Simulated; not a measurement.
Values are calculated unless marked as measured or tabulated.
Task: Isoelectronic series with 13 electrons, all held in the configuration [Ne] 3s2 3p1, which need not be the ground one along the series. Level of theory: non-relativistic Kohn-Sham, PBE, spin-polarised, spherical densities, point nucleus; open shells are filled with parallel spins first (spin-orbit coupling, left out, can overturn this in heavy ions) (a radial shooting solver on a logarithmic mesh with Libxc functionals). Total energies (hartree) and orbital eigenvalues (hartree):

| ion | E (hartree) | 3p up | 3s down |
|---|---|---|---|
| Mn12+ | -1089.74204 | -12.02434 | -13.03505 |
| As20+ | -2001.80807 | -29.00947 | -30.58184 |
| Nb28+ | -3191.27173 | -53.12535 | -55.25779 |
| In36+ | -4658.09806 | -84.36086 | -87.05259 |
| La44+ | -6402.2736 | -122.7120 | -125.9625 |
| Tb52+ | -8423.7921 | -168.1768 | -171.9860 |
| Ta60+ | -10722.6501 | -220.7545 | -225.1220 |
| Tl68+ | -13298.8458 | -280.4445 | -285.3703 |
| Ac76+ | -16152.3778 | -347.2464 | -352.7303 |
| Db92+ | -22691.4482 | -502.1852 | -508.7852 |

Estimate the row of Bk84+.

Result: E (hartree) -19283.2455; 3p up -421.1600; 3s down -427.2020.

Timing: 11 timed runs behind this needed 0.08 to 0.09 s of wall time each (median 0.08 s), on one thread (processor not recorded).
